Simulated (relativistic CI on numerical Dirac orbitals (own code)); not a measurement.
# Electric-dipole lines of Cm XCIII

These numbers are calculated, not measured: Dirac-Coulomb-Breit CI, orbitals from a KLI potential per configuration, model QED (radiative potential, 1s self-energy scaled to tabulated hydrogen-like ionisation energies), unscaled Slater integrals (own radial code, finite nucleus).

Configurations in the expansion (outside the closed core 1s2): 2s2, 2s 2p, 2p2, 2p 3s, 2p 3p, 2s 3s, 2s 3p, 2s 3d, 2s 4s, 2s 4p, 2s 4d, 2s 4f, 2s 5s, 2s 5p, 3s2, 2s 5d, 2s 5f, 2s 5g, 3s 3p, 3p2. Levels of other configurations are missing.

```csv
λ vac (Å),Lower,Upper,A (s⁻¹),E lower (Ry),E upper (Ry)
0.4422,2s 2p 3P°_1 [3],2s 4d 3D_2 [42],1.85e+15,23.87,2084.60
0.5359,2s 2p 3P°_2 [5],2s 4d 3D_3 [43],1.60e+15,395.33,2095.86
0.5535,2s 2p 3P°_2 [5],2p 3p 3D_3 [35],1.17e+15,395.33,2041.64
0.5550,2s2 1S_0 [1],2s 3p 1P°_1 [20],1.57e+15,0.00,1641.92
0.5613,2s 2p 3P°_0 [2],2s 3d 3D_1 [21],3.36e+15,20.85,1644.31
0.5622,2s 2p 3P°_1 [3],2s 3d 3D_2 [22],5.15e+15,23.87,1644.64
0.5930,2s 2p 3P°_2 [5],2p 3p 3P_1 [30],2.14e+15,395.33,1931.94
0.5931,2s 2p 3P°_2 [5],2p 3p 3D_2 [29],1.29e+15,395.33,1931.90
0.5957,2s2 1S_0 [1],2s 3p 3P°_1 [13],1.68e+15,0.00,1529.79
0.5968,2s 2p 3P°_1 [3],2p 3p 3D_1 [17],1.74e+15,23.87,1550.85
0.7144,2s 2p 3P°_2 [5],2s 3d 3D_3 [25],4.88e+15,395.33,1670.97
0.7188,2s 2p 1P°_1 [6],2s 3d 1D_2 [26],4.29e+15,404.95,1672.77
1.4549,2s 3d 3D_3 [25],2s 5f 3F°_4 [61],3.45e+14,1670.97,2297.33
1.6425,2s 3p 3P°_1 [13],2s 4d 3D_2 [42],3.71e+14,1529.79,2084.60
2.0041,2s 3p 3P°_2 [19],2s 4d 3D_3 [43],5.18e+14,1641.16,2095.86
2.0048,2s 3p 1P°_1 [20],2s 4d 1D_2 [44],4.70e+14,1641.92,2096.46
2.0144,2s 3d 3D_1 [21],2s 4f 3F°_2 [46],9.19e+14,1644.31,2096.68
2.0163,2s 3d 3D_2 [22],2s 4f 3F°_3 [45],1.01e+15,1644.64,2096.60
2.1143,2s 3d 3D_3 [25],2s 4f 3F°_4 [47],1.03e+15,1670.97,2101.97
2.1224,2s 3d 1D_2 [26],2s 4f 1F°_3 [48],9.56e+14,1672.77,2102.13
2.2368,2s 2p 3P°_2 [5],2p2 3P_2 [9],1.46e+14,395.33,802.73
2.2503,2s2 1S_0 [1],2s 2p 1P°_1 [6],1.91e+14,0.00,404.95
2.2580,2s 2p 3P°_1 [3],2p2 1D_2 [8],1.40e+14,23.87,427.43
2.2592,2s 3s 3S_1 [11],2p 3s 3P°_2 [27],1.40e+14,1520.75,1924.10
2.2662,2s 3p 3P°_1 [13],2p 3p 3D_2 [29],1.41e+14,1529.79,1931.90
2.2755,2s 3p 3P°_2 [19],2p 3p 3D_3 [35],1.41e+14,1641.16,2041.64
2.2909,2s 2p 1P°_1 [6],2p2 3P_2 [9],1.37e+14,404.95,802.73
4.3188,2s 4p 1P°_1 [40],2s 5d 1D_2 [58],9.54e+13,2083.48,2294.48
4.3194,2s 4p 3P°_2 [39],2s 5d 3D_3 [57],1.05e+14,2083.23,2294.20
4.3365,2s 4d 3D_1 [41],2s 5f 3F°_2 [60],1.65e+14,2084.46,2294.60
4.3401,2s 4d 3D_2 [42],2s 5f 3F°_3 [59],1.83e+14,2084.60,2294.57
4.5232,2s 4d 3D_3 [43],2s 5f 3F°_4 [61],1.93e+14,2095.86,2297.33
4.5346,2s 4d 1D_2 [44],2s 5f 1F°_3 [63],1.84e+14,2096.46,2297.42
4.5386,2s 4f 3F°_3 [45],2s 5g 3G_4 [62],3.14e+14,2096.60,2297.38
4.5396,2s 4f 3F°_2 [46],2s 5g 3G_3 [64],3.00e+14,2096.68,2297.42
4.6246,2s 4f 3F°_4 [47],2s 5g 3G_5 [65],3.18e+14,2101.97,2299.02
4.6275,2s 4f 1F°_3 [48],2s 5g 1G_4 [66],3.09e+14,2102.13,2299.05
7.5676,2s 3s 3S_1 [11],2s 3p 3P°_2 [19],2.35e+13,1520.75,1641.16
7.6741,2p 3s 3P°_1 [16],2p 3p 3D_2 [23],2.18e+13,1545.93,1664.68
7.7528,2p 3s 3P°_2 [27],2p 3p 3D_3 [35],2.22e+13,1924.10,2041.64
7.9341,2s 3p 3P°_1 [13],2s 3d 3D_2 [22],1.39e+13,1529.79,1644.64
18.302,2s 4s 3S_1 [31],2s 4p 3P°_2 [39],5.72e+12,2033.44,2083.23
19.141,2s 4p 3P°_1 [33],2s 4d 3D_2 [42],4.33e+12,2036.99,2084.60
36.384,2s 5s 3S_1 [49],2s 5p 3P°_2 [53],1.86e+12,2262.69,2287.74
37.944,2s 5p 3P°_1 [51],2s 5d 3D_2 [56],1.53e+12,2264.40,2288.42
```

Terms are leading LS components. Brackets give the number of a level in order of energy, since labels repeat. The list gives strong lines, with weight on those to low levels, without lines whose two gauges differ by over a factor of 2.5, among the lowest 66 of 76 levels, so that lines to higher ones, which can be the strongest, are missing. Levels whose partners in the same complex of configurations lie outside the list can be far off, and so can their lines. Rates are taken at the computed energies, electric ones in the length gauge.

At this charge energies of transitions that change n are usually good to better than 1 %, and those within a shell (Δn = 0) to a few per cent.

LS names give the leading component of a level, which can be under half, so a name can repeat, a term be missing and a line seem to break the LS rules.

Time and hardware: the calculation behind this took 2.2 s of wall time on one thread (processor not recorded).
